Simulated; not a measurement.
Program: an electronic-structure code.

The input (input.yaml):

```yaml
crystal:
  periodic: [false, false, false]
  atoms:
    - { symbol: Sn, position_ang: [-0.91851, -1.157752, -0.411561] }
    - { symbol: C, position_ang: [-0.013801, 0.508313, -1.465015] }
    - { symbol: H, position_ang: [-1.404956, -2.391565, -1.526261] }
    - { symbol: H, position_ang: [0.21668, -1.85041, 0.702024] }
    - { symbol: H, position_ang: [-2.306501, -0.635929, 0.479972] }
    - { symbol: H, position_ang: [2.242871, 1.487383, 1.914825] }
    - { symbol: Se, position_ang: [0.931255, 1.568935, 2.607711] }
    - { symbol: H, position_ang: [0.869869, 0.161163, -2.033708] }
    - { symbol: H, position_ang: [0.296282, 1.270433, -0.724698] }
    - { symbol: H, position_ang: [-0.746281, 0.952226, -2.16584] }
    - { symbol: H, position_ang: [0.833093, 0.087405, 2.622452] }
basis:
  gaussian: { orbitals: def2-SVP }
hamiltonian:
  xc: pbe
neb:
  order_check: false
  images: 5
  f_tol: 0.05
  max_iterations: 8
  max_displacement: 0.02
  optimiser: fire
  final_atoms:
    - { symbol: Sn, position_ang: [-0.98530488, -1.51531424, 0.97357427] }
    - { symbol: C, position_ang: [0.562468, 1.49853119, -1.49260212] }
    - { symbol: H, position_ang: [0.1106565, -2.01183742, -0.26263801] }
    - { symbol: H, position_ang: [-1.64395935, -2.88984313, 1.79008024] }
    - { symbol: H, position_ang: [-2.26360065, -0.55027717, 0.32786553] }
    - { symbol: H, position_ang: [0.63927486, 1.48493578, -0.38764312] }
    - { symbol: Se, position_ang: [0.34971743, -0.07947516, 2.6531009] }
    - { symbol: H, position_ang: [1.22525537, 0.7215944, -1.92019806] }
    - { symbol: H, position_ang: [0.86663963, 2.49174881, -1.87209541] }
    - { symbol: H, position_ang: [-0.48387625, 1.29726634, -1.7917194] }
    - { symbol: H, position_ang: [1.62273034, -0.44712742, 1.98217619] }
  initial_path:
    images:
      - { positions_ang: [[-0.91851, -1.157752, -0.411561], [-0.013801, 0.508313, -1.465015], [-1.404956, -2.391565, -1.526261], [0.21668, -1.85041, 0.702024], [-2.306501, -0.635929, 0.479972], [2.242871, 1.487383, 1.914825], [0.931255, 1.568935, 2.607711], [0.869869, 0.161163, -2.033708], [0.296282, 1.270433, -0.724698], [-0.746281, 0.952226, -2.16584], [0.833093, 0.087405, 2.622452]] }
      - { positions_ang: [[-0.86884846, -1.11312891, -0.18137716], [0.0717489, 0.64138152, -1.30075075], [-0.95404269, -2.22476318, -1.35491998], [-0.2397773, -2.01181868, 0.93881042], [-2.30703607, -0.54125342, 0.30705347], [1.63706325, 1.34781523, 1.40705826], [0.88747265, 1.24398408, 2.50404595], [0.89990362, 0.18428458, -1.82801471], [0.39551443, 1.48196573, -0.89782993], [-0.74424108, 0.91869594, -1.91801716], [1.22224375, 0.07303912, 2.32384259]] }
      - { positions_ang: [[-0.81918693, -1.06850583, 0.04880667], [0.15729879, 0.77445004, -1.13648649], [-0.50312938, -2.05796135, -1.18357896], [-0.69623461, -2.17322736, 1.17559683], [-2.30757114, -0.44657784, 0.13413494], [1.0312555, 1.20824746, 0.89929153], [0.84369031, 0.91903315, 2.40038089], [0.92993824, 0.20740615, -1.62232141], [0.49474686, 1.69349846, -1.07096186], [-0.74220115, 0.88516588, -1.67019432], [1.61139451, 0.05867323, 2.02523319]] }
      - { positions_ang: [[-0.76952539, -1.02388274, 0.27899051], [0.24284869, 0.90751856, -0.97222224], [-0.05221607, -1.89115953, -1.01223794], [-1.15269191, -2.33463604, 1.41238325], [-2.30810621, -0.35190226, -0.03878359], [0.42544774, 1.06867968, 0.39152479], [0.79990796, 0.59408223, 2.29671584], [0.95997286, 0.23052773, -1.41662812], [0.59397929, 1.9050312, -1.24409379], [-0.74016123, 0.85163581, -1.42237148], [2.00054526, 0.04430735, 1.72662378]] }
      - { positions_ang: [[-0.84145189, -1.18769324, 0.51051843], [0.34938846, 1.10452277, -1.1456822], [0.00207479, -1.93138549, -0.7623713], [-1.31644772, -2.51970507, 1.53828225], [-2.29327102, -0.41802723, 0.08343278], [0.49672345, 1.20743172, 0.13180215], [0.64984445, 0.3695631, 2.41551086], [1.04840037, 0.39421662, -1.58448477], [0.68486607, 2.10060374, -1.45342767], [-0.6547329, 1.00017932, -1.54548746], [1.87460696, -0.11950424, 1.81180792]] }
      - { positions_ang: [[-0.91337838, -1.35150374, 0.74204635], [0.45592823, 1.30152698, -1.31914216], [0.05636564, -1.97161145, -0.51250465], [-1.48020354, -2.7047741, 1.66418124], [-2.27843584, -0.4841522, 0.20564916], [0.56799915, 1.34618375, -0.12792049], [0.49978094, 0.14504397, 2.53430588], [1.13682787, 0.55790551, -1.75234141], [0.77575285, 2.29617628, -1.66276154], [-0.56930458, 1.14872283, -1.66860343], [1.74866865, -0.28331583, 1.89699206]] }
      - { positions_ang: [[-0.98530488, -1.51531424, 0.97357427], [0.562468, 1.49853119, -1.49260212], [0.1106565, -2.01183742, -0.26263801], [-1.64395935, -2.88984313, 1.79008024], [-2.26360065, -0.55027717, 0.32786553], [0.63927486, 1.48493578, -0.38764312], [0.34971743, -0.07947516, 2.6531009], [1.22525537, 0.7215944, -1.92019806], [0.86663963, 2.49174881, -1.87209541], [-0.48387625, 1.29726634, -1.7917194], [1.62273034, -0.44712742, 1.98217619]] }
  spring: -5.0
```

Run as:

```bash
$ dft run input.yaml --threads 2 --pin off --max-ram 3072MiB --backend cpu --events-out ev --progress --plain --runs-dir out
```

Q: What does the program answer?

A: The input was rejected before any iteration.

```
Error: invalid value for `neb.spring`: must be finite and > 0; got -5 eV/Å²
```

The PBE/def2-SVP path search behind this (11 atoms in its input) lasted 0.02 s of wall time on 2 threads of Arm Neoverse V1. The host was shared, and the program was a development build.
